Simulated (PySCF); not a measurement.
Positional isomers: norbornane mercapto+boryl. Isolated molecules, 0 K electronic values unless said otherwise. One relaxed conformer stands for each flexible species; it need not be the lowest. Strings in code marks are SMILES.

The numbers are results of PBE0-D3(BJ)/def2-TZVP // PBE0-D3(BJ)/def2-SVP (PySCF), not measurements. All candidates: neutral, multiplicity 1. Delta-SCF ions had no search for a lower state. Excitations are Tamm–Dancoff values on a coarser integration grid. The basis has no diffuse functions, so Rydberg states are missing or too high.

```
Property                                 Result
--------------------------------------  -------
S1 excitation (TDA)                     4.37 eV
T1 excitation (TDA)                     4.28 eV
vertical ionisation energy (Delta-SCF)  8.78 eV
```

**Question.** Say which member has these values.
A. `B[C@]12CC[C@](S)(CC1)C2`
B. `B[C@@]12CC[C@@H](C1)[C@@H](S)C2`
C. `B[C@]12CC[C@H](CC1)[C@@H]2S`
D. `B[C@@H]1C[C@@]2(S)CC[C@@H]1C2`

**Answer.** C, `B[C@]12CC[C@H](CC1)[C@@H]2S`. The others give `B[C@@H]1C[C@@]2(S)CC[C@@H]1C2`: 4.50 eV, 4.44 eV, 8.67 eV; `B[C@@]12CC[C@@H](C1)[C@@H](S)C2`: 4.56 eV, 4.50 eV, 8.71 eV; `B[C@]12CC[C@](S)(CC1)C2`: 4.48 eV, 4.36 eV, 8.61 eV
